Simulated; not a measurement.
A nudged elastic band was laid between two geometries of BGeH$_{7}$OSi (11 atoms, charge 0, multiplicity 1).

Computed with RKS PBE-D4/def2-SVP.

```yaml
movable_images: 5
climbing_image: yes
spring: 5.0 eV/Å²
optimiser: quadratic models (default)
start_path: through a guess of the saddle point
force_threshold: 0.05 eV/Å
iteration_limit: 60
end_points: relaxed
```

Image 0:

```xyz
11
Properties=species:S:1:pos:R:3
O -0.545 2.061 -0.319
Si 0.596 1.375 0.725
B 0.770 -0.616 0.519
Ge -0.526 -1.581 -0.761
H -1.410 1.613 -0.318
H 0.271 1.648 2.184
H 1.886 2.084 0.409
H 1.636 -1.241 1.101
H -1.933 -0.911 -0.784
H 0.050 -1.385 -2.197
H -0.728 -3.104 -0.539
```

Image 6:

```xyz
11
Properties=species:S:1:pos:R:3
O -0.348 1.947 -0.683
Si 0.504 1.296 0.641
B 0.452 -0.712 0.635
Ge -0.047 -1.581 -1.063
H -1.315 1.884 -0.593
H -0.026 1.882 1.935
H 1.913 1.797 0.467
H 1.038 -1.430 1.423
H -0.833 -1.107 0.568
H -1.020 -0.909 -2.083
H -0.254 -3.126 -1.226
```

**Question.** Which bonds break or form, and what moves?

**Answer.** No bond is made or broken.

**Question.** Give the energies along the band, and the barrier.

**Answer.** It converged. The highest image is number 3 of 0 to 6, 0.145 eV above the first end and 0.384 eV above the last; the last end lies 0.239 eV below the first. A vibrational analysis at the climbing image gives one clearly imaginary mode, 412i cm⁻¹: a first-order saddle point.

| image | path coordinate (Å) | energy (eV) |
| --- | --- | --- |
| 0 | 0.00 | 0.000 |
| 1 | 0.83 | 0.010 |
| 2 | 1.67 | 0.028 |
| 3 | 2.50 | 0.145 |
| 4 | 2.80 | 0.071 |
| 5 | 3.10 | -0.171 |
| 6 | 3.39 | -0.239 |

**Question.** What is the geometry of the highest image?

**Answer.** 
```xyz
11
Properties=species:S:1:pos:R:3
O -0.342 1.996 -0.644
Si 0.565 1.344 0.633
B 0.661 -0.664 0.595
Ge -0.257 -1.608 -0.900
H -1.298 1.832 -0.572
H 0.077 1.883 1.961
H 1.969 1.851 0.419
H 1.069 -1.346 1.516
H -1.341 -1.330 0.275
H -0.796 -0.873 -2.148
H -0.242 -3.141 -1.113
```

**Question.** What are the harmonic wavenumbers there?

**Answer.** 412i, 75, 96, 170, 228, 263, 415, 468, 569, 661, 692, 694, 733, 787, 796, 842, 867, 869, 886, 907, 1804, 2090, 2104, 2111, 2143, 2569, 3766 cm⁻¹.

The band took 11 iterations and of the order of 4 core-minutes.

Run time: 2.1 min on 2 threads of Arm Neoverse V1, with other jobs on the host, peak memory 0.15 GiB.
